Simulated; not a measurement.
`CC[CH2][AlH][CH3]` and `CCCF` differ in one atom or group.

PBE0-D4/def2-TZVP geometries, multiplicity 1. Each molecule was computed in one conformer, which needn't be the lowest.

```
                                                                                  property  `CC[CH2][AlH][CH3]`
                                            size of the dipole moment (PBE/def2-TZVPP) / D                 0.81
ideal-gas entropy at 298 K and 1 bar (rigid rotor, harmonic PBE0-D4/def2-TZVP) / J/(mol·K)                  380
                                                       HOMO energy (B3LYP/def2-TZVPP) / eV                -7.07
                                                         LUMO energy (PBE/def2-TZVPP) / eV                -1.58
                                          size of the dipole moment (B3LYP/def2-TZVPP) / D                 0.76
                                                     LUMO energy (ωB97M-V/def2-TZVPP) / eV                 0.74
```

Q: What does the change do to each property? (Estimate.)

A: Computed: 
```
                                                                                  property  `CCCF`  shift
                                            size of the dipole moment (PBE/def2-TZVPP) / D    1.69   0.88
ideal-gas entropy at 298 K and 1 bar (rigid rotor, harmonic PBE0-D4/def2-TZVP) / J/(mol·K)     295    -85
                                                       HOMO energy (B3LYP/def2-TZVPP) / eV   -9.05  -1.98
                                                         LUMO energy (PBE/def2-TZVPP) / eV    0.52   2.10
                                          size of the dipole moment (B3LYP/def2-TZVPP) / D    1.81   1.05
                                                     LUMO energy (ωB97M-V/def2-TZVPP) / eV    2.74   2.00
```

With PBE0 the HOMO falls by 1.99 eV and the LUMO rises by 2.12 eV, so the gap widens by about 4.11 eV. PBE moves the HOMO by -1.56 eV and ωB97M-V by -2.16 eV. The zero-point energy changes by -100.0 kJ/mol with -15 modes. Dipoles are sizes alone; their direction can turn. Modes under 60 cm⁻¹, often nearly free rotors, make the harmonic entropy too high.

Positive LUMOs are unbound, so they and the gaps depend on the basis.

B3LYP here is the variant with VWN-RPA as its local correlation; programs differ in this.

Wall times of runs on species here (11 to 16 atoms): PBE0-D4/def2-TZVPP single point (2 runs), 1.7 to 1.9 s each; B97M-V/def2-TZVPP single point (2 runs), 4 to 4.2 s each; wB97M-V/def2-TZVPP single point (2 runs), 4.8 to 6.5 s each; PBE0-D4/def2-TZVP relaxation (2 runs), 10 to 22 s each; PBE0-D4/def2-TZVP vibrational analysis (2 runs), 71 s to 2.2 min each. They ran on 4 threads of AMD EPYC 9R45 or Intel Xeon Platinum 8175M. The hosts were shared, and the program was a development build.
